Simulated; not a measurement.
Reaction (atomization): `C=[N][GeH]([F])[Cl]` → C• + Cl• + F• + Ge• + 3 H• + N•

Program: an electronic-structure code. Geometries: PBE0-D4/def2-TZVP. ΔE: electronic, gas phase. CBS: MP2 limit from def2 TZ/QZ plus the TZ coupled-cluster correction, frozen cores. This one scheme is used for every species, atoms too. DFT in def2-TZVPP. Open shells (•) are unrestricted, without spin–orbit coupling. Spin–orbit coupling would lower the free atoms: a little for C, Cl, F; clearly for Ge. For Ge outer-core shells are correlated without core-valence functions, so the limit isn't a true one: a few kJ/mol of doubt a bond, and 10 to 20 or more in all where bonds break to atoms. Scalar relativity is left out up to krypton. One conformer a species, not always the lowest.

`C=[N][GeH]([F])[Cl]`:

```xyz
8

C    -0.776    0.162   -1.346
N     0.319   -0.290   -0.916
Ge    0.772   -0.152    0.856
F     0.883   -1.768    1.445
Cl   -0.766    0.796    2.013
H    -1.011    0.057   -2.410
H    -1.535    0.663   -0.729
H     2.115    0.532    1.088
```

```csv
level,ΔE (kcal/mol)
ωB97M-V,677.3
PBE-QIDH,670.9
HF/CBS(def2),463.9
CCSD/CBS(def2),663.5
```

(1) What does CCSD(T)/CBS give? (An estimate is asked.)

Largest T1 diagnostic among the species: 0.012.

## Answers

(1) The program gave: +678.3 kcal/mol. The listed levels differ from it by -1.0, -7.4, -214.4, -14.8 kcal/mol.

From PBE to PBE0 (25 % exact exchange), in def2-TZVPP and without D4, ΔE moves by −19.6 kcal/mol: exact exchange takes away binding that semilocal exchange gives to molecules. In def2-TZVPP, CCSD(T) changes the Hartree–Fock value by +196.7 kcal/mol (the triples alone add +14.7 kcal/mol) and MP2 changes it by +215.4 kcal/mol; breaking electron pairs costs correlation energy, which Hartree–Fock lacks. The D4 term adds +7.4 kcal/mol with B3LYP and +3.8 kcal/mol with PBE0; it sums over pairs of atoms, weighted by their polarisabilities, and B3LYP, whose exchange is more repulsive, gets the larger term.

B3LYP here is the variant with VWN-RPA as its local correlation; programs differ in this.

For atomizations the MP2-based limit and the directly extrapolated one differ by several kJ/mol either way, and by 10 to 25 for some Ge, Se and Sn compounds, so smaller differences from it don't rank the levels.

Wall-clock times of runs on species here (8 atoms): PBE0-D4/def2-TZVPP single point, 1.8 s; B97M-V/def2-TZVPP single point, 3.1 s; wB97M-V/def2-TZVPP single point, 5.5 s; PBE0-D4/def2-TZVP relaxation, 28 s; CCSD(T)/def2-TZVPP single point, 39 s; PBE0-D4/def2-TZVP vibrational analysis, 76 s. They ran on 4 threads of Intel Xeon 6975P-C. The hosts were shared, so the times are rough. The program was a development build.
